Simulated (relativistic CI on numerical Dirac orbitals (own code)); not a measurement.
Radial Dirac CI calculation of Mc³⁺.

Command:

```sh
python run_levels.py task.json out
```

Input:

```
atom Mc  Z=115  charge=3  electrons=112
nucleus A=290  rms_radius_fm=6.1036
hamiltonian dirac-coulomb  breit=on  qed=on  c_scale=1
orbitals kli  potential=per-configuration
slater_scale 1
correlation none
mixing on
grid step=0.0125 r_max=80.9
scf mixing=0.4 start=green max_iterations=63 tolerance=2e-08 node_fill=5
configurations
  [Rn] 5f14 6d10 7s2
  [Rn] 5f14 6d10 7s 7p
  [Rn] 5f14 6d10 7p2
end
```

Output:

```
SCF 1: [Rn] 5f14 6d10 7s2
 iter      energy (Ha)   residual   last orbital (Ha)
    1    -50855.014526   4.26e+00     -3.20349
    2    -50939.755509   1.92e+00     -1.96648
    3    -50943.666990   6.34e-01     -1.62462
    4    -50945.102616   3.32e-01     -1.68385
    5    -50944.789236   9.72e-02     -1.65407
    6    -50944.520683   1.71e-02     -1.61816
    7    -50944.512867   5.97e-03     -1.59982
    8    -50944.546111   5.04e-03     -1.59608
    9    -50944.548386   2.88e-03     -1.59001
   10    -50944.544866   9.11e-04     -1.58655
   11    -50944.544680   4.88e-04     -1.58562
   12    -50944.544535   1.43e-06     -1.58452
   13    -50944.544538   4.89e-07     -1.58452
   14    -50944.544538   6.13e-08     -1.58452
   15    -50944.544538   3.33e-08     -1.58452
   16    -50944.544538   1.67e-08     -1.58452
SCF 2: [Rn] 5f14 6d10 7s 7p
 iter      energy (Ha)   residual   last orbital (Ha)
    1    -50854.954542   4.26e+00     -1.84321
    2    -50939.200795   1.92e+00     -1.17395
    3    -50943.116055   6.37e-01     -0.99601
    4    -50944.707443   2.06e-01     -0.98387
    5    -50944.071891   5.01e-02     -0.96411
    6    -50943.911248   1.88e-02     -0.95386
    7    -50944.008397   1.03e-02     -0.95691
    8    -50943.975400   7.61e-04     -0.95570
    9    -50943.974043   1.30e-04     -0.95549
   10    -50943.973633   8.39e-06     -0.95547
   11    -50943.973596   3.10e-06     -0.95547
   12    -50943.973588   1.32e-07     -0.95547
      ... 1 steps not shown
SCF 3: [Rn] 5f14 6d10 7p2
 iter      energy (Ha)   residual   last orbital (Ha)
    1    -50854.792670   4.26e+00     -1.84321
    2    -50938.557436   1.92e+00     -1.18358
    3    -50942.499700   6.38e-01     -1.01224
    4    -50944.036798   2.01e-01     -1.00456
    5    -50943.422053   4.89e-02     -0.98556
    6    -50943.267418   1.83e-02     -0.97586
    7    -50943.356934   8.63e-03     -0.97887
    8    -50943.328555   4.53e-04     -0.97780
    9    -50943.328218   1.47e-04     -0.97764
   10    -50943.327715   1.10e-05     -0.97762
   11    -50943.327696   2.23e-06     -0.97763
   12    -50943.327690   8.15e-08     -0.97763
   13    -50943.327690   6.09e-09     -0.97763
orbital energies (Ha): 5f5/2 -4.6947  5f7/2 -4.4258  6s -7.0574  6p1/2 -5.5132  6p3/2 -3.5156  6d3/2 -1.7564  6d5/2 -1.5930  7s -1.5845
configuration averages (Ha): Dirac-Coulomb, Breit, QED
  7s2                         -50944.544538   88.131910   62.487013
  7s 7p                       -50943.973588   88.131295   62.484418
  7p2                         -50943.327690   88.130649   62.481710
levels: no., configuration, term, J, E (cm-1), weight
   1 7s2                    1S   0                0.0  0.98
   2 7s 7p                  3P*  0            66230.8  1.00
   3 7s 7p                  3P*  1            77553.1  0.81
   4 7s 7p                  3P*  2           147827.0  1.00
   5 7s 7p                  1P*  1           165138.0  0.81
   6 7p2                    3P   0           172671.2  0.72
   7 7p2                    3P   1           238408.1  1.00
   8 7p2                    1D   2           243609.2  0.62
   9 7p2                    3P   2           319349.7  0.62
  10 7p2                    1S   0           332620.2  0.73
lowest total energy -50793.940115 Ha
end: converged
```

Against the reference input this run has: node fill of the KLI weights 5. The reference run ends at -50795.109378 Ha with Breit and QED terms. The iteration limit was 63 against 150. This setting is bad on purpose; its numbers may not be properties of the ion.

With so few configurations and no correlation, terms lie too far apart (by 10 to 50 % or more near neutrality), their order can be wrong, and levels of other configurations are missing.
